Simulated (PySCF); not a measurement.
# Inner-shell spinors of the heavy atoms in `C(=C)[C@@H](C)[TeH]`, C4H8Te

Molfile (atoms numbered from 1):
```
C4H8Te
     RDKit          3D

 13 12  0  0  0  0  0  0  0  0999 V2000
   -1.7706   -1.3922    0.1746 C   0  0  0  0  0  0  0  0  0  0  0  0
   -0.9583   -0.4058   -0.2126 C   0  0  0  0  0  0  0  0  0  0  0  0
    0.2144    0.0898    0.5578 C   0  0  1  0  0  0  0  0  0  0  0  0
    1.5151    0.0481   -0.2268 C   0  0  0  0  0  0  0  0  0  0  0  0
   -0.1880    2.1237    1.3055 Te  0  0  0  0  0  2  0  0  0  0  0  0
   -1.6324   -1.9042    1.1326 H   0  0  0  0  0  0  0  0  0  0  0  0
   -2.6095   -1.7147   -0.4468 H   0  0  0  0  0  0  0  0  0  0  0  0
   -1.1315    0.0827   -1.1806 H   0  0  0  0  0  0  0  0  0  0  0  0
    0.3120   -0.4780    1.4973 H   0  0  0  0  0  0  0  0  0  0  0  0
    2.3578    0.4309    0.3661 H   0  0  0  0  0  0  0  0  0  0  0  0
    1.4465    0.6504   -1.1462 H   0  0  0  0  0  0  0  0  0  0  0  0
    1.7376   -0.9905   -0.5245 H   0  0  0  0  0  0  0  0  0  0  0  0
   -0.1483    2.7622   -0.2331 H   0  0  0  0  0  0  0  0  0  0  0  0
  1  2  2  0
  2  3  1  0
  3  4  1  0
  3  5  1  0
  1  6  1  0
  1  7  1  0
  2  8  1  0
  3  9  1  1
  4 10  1  0
  4 11  1  0
  4 12  1  0
  5 13  1  0
M  END
```

[PySCF 2.14 with density-fitted X2C routines: core levels; PBE0/pcJ-1 (dyall-v2z on Te), isolated molecule, finite nuclei, PBE0-D3(BJ)/def2-SVP geometry]

Spinor energies are not binding energies: they lack relaxation and carry the functional's self-interaction error, while the splittings of deep shells compare well with spectra.

(1) List the spinor energies −ε of Te5 between 25 eV and 9 keV with their spin–orbit splittings (2c X2C, spin–orbit coupling included (SNSO)).

(2) What binding energies does ΔSCF with one localised hole give?

Results:

(1) 
```json
{"shell": "2s", "−ε (eV)": "4879.7", "splitting (eV)": ""}
{"shell": "2p1/2", "−ε (eV)": "4568.4", "splitting (eV)": "273.99"}
{"shell": "2p3/2", "−ε (eV)": "4294.4", "splitting (eV)": ""}
{"shell": "3s", "−ε (eV)": "981.2", "splitting (eV)": ""}
{"shell": "3p1/2", "−ε (eV)": "853.0", "splitting (eV)": "51.61"}
{"shell": "3p3/2", "−ε (eV)": "801.4", "splitting (eV)": ""}
{"shell": "3d3/2", "−ε (eV)": "576.1", "splitting (eV)": "10.64"}
{"shell": "3d5/2", "−ε (eV)": "565.4", "splitting (eV)": ""}
{"shell": "4s", "−ε (eV)": "170.83", "splitting (eV)": ""}
{"shell": "4p1/2", "−ε (eV)": "126.23", "splitting (eV)": "9.84"}
{"shell": "4p3/2", "−ε (eV)": "116.39", "splitting (eV)": ""}
{"shell": "4d3/2", "−ε (eV)": "44.82", "splitting (eV)": "1.51"}
{"shell": "4d5/2", "−ε (eV)": "43.30", "splitting (eV)": ""}
```

(2) 
```csv
atom,line,binding energy (eV),−ε less binding energy (eV),partner line (eV)
Te5,3d5/2,577.02,-11.59,3d3/2 587.66
```

−ε falls short of the binding energy where the functional's self-interaction lifts the orbital by more than relaxation lowers the ion. The partner line adds the orbital splitting. Absolute values are off by a few eV, shifts between compounds are better.

Timing: the PySCF run behind this (13 atoms in its input) took 3.5 min (wall time) on one thread of Arm Neoverse V1, with a peak memory of 1.6 GiB. The host was shared, so the time is rough.
